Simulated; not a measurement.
Values are calculated unless marked as measured or tabulated.
Q: These are the eigenvalues of the occupied orbitals of an atom or ion with whole-number occupations (eV). Code: a radial shooting solver on a logarithmic mesh with Libxc functionals. Model: scalar-relativistic Kohn-Sham, r2SCAN, spin-unpolarised, spherical densities, finite nucleus; meta-GGA in the generalised Kohn-Sham scheme; Fermi nuclear charge, rms radius of each element as measured or else 0.836 A^(1/3) + 0.57 fm.

orbital  eigenvalue
1s        -165870.4
2s        -32920.64
2p        -25656.10
3s        -8696.790
3p        -6735.982
3d        -5398.040
4s        -2408.647
4p        -1771.083
4d        -1258.800
4f        -762.1848
5s        -585.0471
5p        -378.2820
5d        -197.0009
6s         -92.2233
6p         -41.4448
5f         -30.3591
7s          -7.0417
6d          -3.6857

Which element is it, and in what charge state? The configuration may be excited.

A: Z = 106, seaborgium, charge 0: Sg in [Rn] 5f14 6d4 7s2. The list shows which subshells hold electrons but not how many an open one holds; the 1s level, -6095.6 hartree, gives Z - s = 110.4 by -(Z - s)^2/2, which with screening and relativity narrows Z to a few neighbours, and the depths of the outer levels then fix element, charge and occupations together.

Time and hardware: the calculation behind this took 0.12 s (wall time) on one thread (processor not recorded).
